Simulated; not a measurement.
Input (r2SCAN/def2-TZVP):

Input:
```yaml
crystal:
  periodic: [false, false, false]
  atoms:
    - {symbol: N, position_ang: [-0.00019178, 0.02806202, -0.31964963]}
    - {symbol: O, position_ang: [1.09765687, -0.02347822, 0.13820486]}
    - {symbol: O, position_ang: [-1.09748907, -0.00107604, 0.14148857]}
basis:
  gaussian:
    orbitals: def2-TZVP
hamiltonian:
  xc: {name: r2SCAN}
magnetization: {spin_polarized: true, initial_magnetization: 1}
relax: {f_tol: 0.003, max_steps: 100}
```

End of the output:

```
mean field evaluation 2: about -5573.5914 eV, gradient 4.7e1 eV
mean field evaluation 4: about -5580.4620 eV, gradient 9.7e-1 eV
mean field evaluation 8: about -5580.4639 eV, gradient 2.3e-2 eV
mean field evaluation 16: about -5580.4639 eV, gradient 3.5e-5 eV
mean field -5580.46390498 eV, -205.0782659336 hartree, gradient 3.5e-5 eV, S^2 0.754002; 0 other end points of the search recorded, 0 dependent functions left out
the calculation of the forces begins
reference -5580.46390955 eV, -205.0782661016 hartree; 12, 11 occupied and 81, 82 virtual orbitals, 457 factors
relax step   1: F+E_penalty+E_count = -5580.46390498 eV  Δ(F+E_penalty+E_count) = +0.000e0 eV  max|allowed force component| = 2.236e-1 eV/Å  Δτ_max = 0.0000 Å  (32 SCF iters, accepted)
these checks for a lower state are left out or cut short: starts, cluster_reference, orbital_swaps, neighbouring_geometries, increment
integrals: 0.02 GiB planned
457 factors; their error is unknown
mean field: 0.24 GiB planned
mean field -5580.46451913 eV, -205.0782885032 hartree, gradient 1.7e-5 eV, S^2 0.754030; 0 other end points of the search recorded, 0 dependent functions left out
the calculation of the forces begins
reference -5580.46452370 eV, -205.0782886713 hartree; 12, 11 occupied and 81, 82 virtual orbitals, 457 factors
relax step   2: F+E_penalty+E_count = -5580.46451913 eV  Δ(F+E_penalty+E_count) = -6.142e-4 eV  max|allowed force component| = 8.980e-2 eV/Å  Δτ_max = 0.0016 Å  (39 SCF iters, accepted)
these checks for a lower state are left out or cut short: starts, cluster_reference, orbital_swaps, neighbouring_geometries, increment
integrals: 0.02 GiB planned
457 factors; their error is unknown
mean field: 0.24 GiB planned
mean field evaluation 32: about -5580.4646 eV, gradient 1.7e-5 eV
mean field -5580.46460358 eV, -205.0782916068 hartree, gradient 1.7e-5 eV, S^2 0.754043; 0 other end points of the search recorded, 0 dependent functions left out
the calculation of the forces begins
reference -5580.46460815 eV, -205.0782917748 hartree; 12, 11 occupied and 81, 82 virtual orbitals, 457 factors
relax step   3: F+E_penalty+E_count = -5580.46460358 eV  Δ(F+E_penalty+E_count) = -8.445e-5 eV  max|allowed force component| = 1.930e-2 eV/Å  Δτ_max = 0.0009 Å  (40 SCF iters, accepted)
these checks for a lower state are left out or cut short: starts, cluster_reference, orbital_swaps, neighbouring_geometries, increment
integrals: 0.02 GiB planned
457 factors; their error is unknown
mean field: 0.25 GiB planned
mean field -5580.46461493 eV, -205.0782920239 hartree, gradient 1.7e-5 eV, S^2 0.754044; 0 other end points of the search recorded, 0 dependent functions left out
the calculation of the forces begins
reference -5580.46461950 eV, -205.0782921920 hartree; 12, 11 occupied and 81, 82 virtual orbitals, 457 factors
relax step   4: F+E_penalty+E_count = -5580.46461493 eV  Δ(F+E_penalty+E_count) = -1.135e-5 eV  max|allowed force component| = 5.152e-5 eV/Å  Δτ_max = 0.0005 Å  (40 SCF iters, accepted)
integrals: 0.02 GiB planned
457 factors; their error is unknown
mean field: 0.25 GiB planned
mean field evaluation 64: about -5580.4646 eV, gradient 1.7e-5 eV
mean field -5580.46461493 eV, -205.0782920239 hartree, gradient 1.7e-5 eV, S^2 0.754044; 1 other end points of the search recorded, 0 dependent functions left out
the calculation of the forces begins
reference -5580.46461950 eV, -205.0782921920 hartree; 12, 11 occupied and 81, 82 virtual orbitals, 457 factors
Total energy: -5580.46461950 eV, -205.0782921920 hartree
Atom 0 at    -0.000193     0.028283    -0.322166 Å, force     0.000000    -0.000005     0.000052 eV/Å
Atom 1 at     1.099120    -0.023604     0.139461 Å, force     0.000031     0.000002    -0.000026 eV/Å
Atom 2 at    -1.098950    -0.001172     0.142749 Å, force    -0.000031     0.000003    -0.000026 eV/Å
Dipole moment:    -0.000036     0.005219    -0.059451 e Å
```
